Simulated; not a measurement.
Reactions of CH$_{8}$AlNSi, SMILES `C[SiH2][NH][AlH2]`.

Program: an electronic-structure code. Geometries: PBE0-D4/def2-TZVP. ΔE: electronic, gas phase. CBS: MP2 limit from def2 TZ/QZ plus the TZ coupled-cluster correction, frozen cores. This one scheme is used for every species, atoms too. Functionals use def2-TZVPP. B3LYP here is the variant with VWN-RPA as its local correlation; programs differ in this. No spin–orbit coupling; open shells (•) take unrestricted orbitals. Spin–orbit coupling would lower the free atoms: a little for Al, C, Si. Elements past krypton have def2 core potentials. For Sn outer-core shells are correlated without core-valence functions, so the limit isn't a true one: a few kJ/mol of doubt a bond, and 10 to 20 or more in all where bonds break to atoms. One conformer a species, not always the lowest.

| reaction | r2SCAN-D4 (eV) | B3LYP-D4 (eV) | ωB97X-V (eV) | CCSD/CBS(def2) (eV) | CCSD(T)/CBS(def2) (eV) |
| --- | --- | --- | --- | --- | --- |
| `C[SiH2][NH][AlH2]` + `CCC=S` → `C[SiH2]CC=S` + `C[NH][AlH2]` | 0.92 | 0.92 | 0.96 | 1.03 | 1.01 |
| `C[SiH2][NH][AlH2]` + `[CH3][SnH2][CH3]` → `[CH3][SnH2][CH2][AlH2]` + `C[SiH2]N` | 1.00 | 1.03 | 1.00 | 0.99 | 0.98 |
| `C[SiH2][NH][AlH2]` → Al• + C• + 8 H• + N• + Si• | 41.12 | 41.27 | 41.45 | 40.87 | 41.29 |
| `C[SiH2][NH][AlH2]` + `F[SiH](F)F` → `C[SiH2][Si](F)(F)F` + `[NH2][AlH2]` | 0.60 | 0.61 | 0.61 | 0.71 | 0.70 |
| `C[SiH2][NH][AlH2]` → `C[NH][AlH2]` + `[SiH2]` | 4.11 | 3.81 | 3.96 | 3.88 | 3.92 |
| `C[SiH2][NH][AlH2]` → `[CH2]` (triplet) + `[AlH2][NH][SiH3]` | 4.78 | 4.91 | 5.08 | 4.87 | 4.99 |
| `C[SiH2][NH][AlH2]` + H₂O → `O[SiH2][NH][AlH2]` + CH₄ | -1.15 | -1.15 | -1.13 | -1.12 | -1.10 |
| `C[SiH2][NH][AlH2]` + `O[SiH](O)[SiH3]` → `O[SiH](O)[AlH2]` + `C[SiH2]N[SiH3]` | 0.78 | 0.74 | 0.73 | 0.72 | 0.73 |
| `C[SiH2][NH][AlH2]` + `BC` → `C[SiH2]C` + `B[NH][AlH2]` | -0.69 | -0.70 | -0.69 | -0.66 | -0.68 |
| `C[SiH2][NH][AlH2]` → `[NH2][AlH][CH2][SiH3]` | 0.43 | 0.47 | 0.46 | 0.47 | 0.45 |

Largest T1 diagnostic: 0.018, for Al•.

Wall times of runs on species here (3 to 13 atoms): PBE0-D4/def2-TZVPP single point (23 runs), 0.2 to 4 s each on 2 to 4 threads; B3LYP-D4/def2-TZVPP single point (23 runs), 0.25 to 7.5 s each on 2 to 4 threads; PBE0-D4/def2-TZVP relaxation (23 runs), 0.8 s to 1.9 min each on 2 to 4 threads, plus one NVIDIA H100 GPU for one of the runs; PBE0-D4/def2-TZVP vibrational analysis (21 runs), 0.8 s to 4.8 min each on 2 to 4 threads, plus one NVIDIA H100 GPU for one of the runs. They ran on various AMD EPYC, Arm Neoverse and Intel Xeon processors (where recorded). Some hosts and some GPUs were shared, so the times are rough. The program was a development build.
